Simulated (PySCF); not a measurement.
# Po: electron affinity

Po⁻ [Xe] 4f14 5d10 6s2 6p5 (2P) → Po [Xe] 4f14 5d10 6s2 6p4 (3P), as a difference of total energies. Computed with PySCF 2.14 in aug-cc-pVQZ-PP with one added diffuse shell each of s, p, d, f, g type with ECP60MDF (8s8p6d4f3g, 117 functions), with a scalar-relativistic core potential. Correlated levels: valence: 5s2 5p6 5d10 frozen. The calculations carry no spin-orbit coupling.

```
           method  electron affinity (eV)
              UHF                   0.916
              LDA                   2.224
              PBE                   1.964
             PBE0                   1.899
           r2SCAN                   1.878
           B2PLYP                   1.899
          wB97M-V                   1.870
        CAM-B3LYP                   1.980
    MP2 (valence)                   1.781
SCS-MP2 (valence)                   1.796
```

How much does correlation contribute at MP2 (valence)?

1.781 − (0.916) = 0.865 eV, measured against UHF.

Spin-orbit coupling is strong in these open shells (close to jj coupling). The scalar numbers leave it out and a first-order estimate fails, so it can dominate the gap to the real levels.

In the anion the highest occupied orbital energy is positive at LDA, PBE, r2SCAN, a self-interaction effect; the basis confines that electron, and the energy difference can still be sensible.
